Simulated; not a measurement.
Harmonic frequencies (cm⁻¹) at PBE0-D4/def2-TZVP from the program: 102, 134, 153, 222, 287, 397, 413, 491, 537, 654, 670, 763, 917, 921, 932, 952, 962, 1226, 1544, 2013, 2205, 2206, 2212, 3117.

(1) Which molecule is it?
A. `FC1=CS[SiH2]1`
B. `BC(O)OBCl`
C. `[SiH3][C]1=C[S][GaH]1`
D. `C=C1[SiH2]N1C`

Results:

(1) C.

Wall times of runs on species here: PBE0-D4/def2-TZVP vibrational analysis (4 runs), 1.7 to 3.3 min each. They ran on 2 to 4 threads of Arm Neoverse V1 or Intel Xeon Platinum 8488C (where recorded). Some shared hosts; development build.
